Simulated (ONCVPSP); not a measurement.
# Po: ONCV pseudisation with PBE, fully relativistic reference atom.

Input for ONCVPSP 4.0.1:

```
# ATOM AND REFERENCE CONFIGURATION
# atsym  z   nc   nv     iexc    psfile
  Po 84.00   13    2        4      upf
#
#   n    l    f
    1    0    2.00
    2    0    2.00
    2    1    6.00
    3    0    2.00
    3    1    6.00
    3    2   10.00
    4    0    2.00
    4    1    6.00
    4    2   10.00
    4    3   14.00
    5    0    2.00
    5    1    6.00
    5    2   10.00
    6    0    2.00
    6    1    3.00
#
# PSEUDOPOTENTIAL AND OPTIMIZATION
# lmax
    2
#
#   l,   rc,      ep,       ncon, nbas, qcut
    0    1.45    0.00    4    7    3.50
    1    2.35    0.00    3    7    4.00
    2    2.45    0.20    4    8    3.90
#
# LOCAL POTENTIAL
# lloc, lpopt,  rc(5),   dvloc0
    4    5    0.90    0.00
#
# VANDERBILT-KLEINMAN-BYLANDER PROJECTORs
# l, nproj, debl
    0    2    3.40
    1    3    4.00
    2    1    3.70
#
# MODEL CORE CHARGE
# icmod, fcfact, rcfact
    3    3.75    1.45
#
# LOG DERIVATIVE ANALYSIS
# epsh1, epsh2, depsh
   -2.00    5.00    0.02
#
# OUTPUT GRID
# rlmax, drl
    6.00    0.01
#
# TEST CONFIGURATIONS
# ncnf
    4
# nvcnf
#   n    l    f
    2
    6    0    2.00
    6    1    4.00
#
    2
    6    0    2.00
    6    1    2.00
#
    2
    6    0    2.00
    6    1    1.00
#
    2
    6    0    2.00
    6    1    0.00
#
```

Command:

```bash
oncvpspr.x < Po.dat > Po.out
```

Output (shortened: citation, most of the input echo, consistency checks and plot data are left out):

```
ONCVPSP  (Optimized Norm-Conservinng Vanderbilt PSeudopotential)
relativistic version 4.0.1

#   n    l    f        energy (Ha)
    1    0    2.00    -3.4222071D+03
    2    0    2.00    -6.1730969D+02
    2    1    6.00    -5.0298209D+02    -5.9327664D+02
    3    0    2.00    -1.5003238D+02
    3    1    6.00    -1.1889769D+02    -1.3918528D+02
    3    2   10.00    -9.6950375D+01    -1.0123282D+02
    4    0    2.00    -3.5129806D+01
    4    1    6.00    -2.5362363D+01    -3.0395340D+01
    4    2   10.00    -1.6751464D+01    -1.7690244D+01
    4    3   14.00    -6.5548139D+00    -6.7744671D+00
    5    0    2.00    -6.6084924D+00
    5    1    6.00    -3.9464953D+00    -4.9436430D+00
    5    2   10.00    -1.4777443D+00    -1.6044729D+00
    6    0    2.00    -9.1426336D-01
    6    1    3.00    -4.4884877D-01    -5.5207723D-01

Reference configufation results
  iterations    25
  all-electron total energy (Ha)   -2.22474046D+04

Begin loop to  construct optimized pseudo wave functions
and semi-local pseudopoentials for all angular momenta

   Wellstate for l =  0  n =  8 kap= -1
     eigenvalue =   2.4857
     asymptotic potential =   2.9857
     half-point radius =  3.1619

Calculating optimized projector #   1

 for l=   0

    Fraction of norm inside rc  0.174588
    Optimizing pswf for qcut=   3.51 a_B^-1,  ecut=   6.17 Ha

optimize: ERROR ps0norm > uunorm, code will stop
```

The run stopped because the continuity conditions at rc already need more norm inside rc than the all-electron wave has, so norm conservation cannot be met.

The run took about 0.38 s on one core of a shared server CPU.
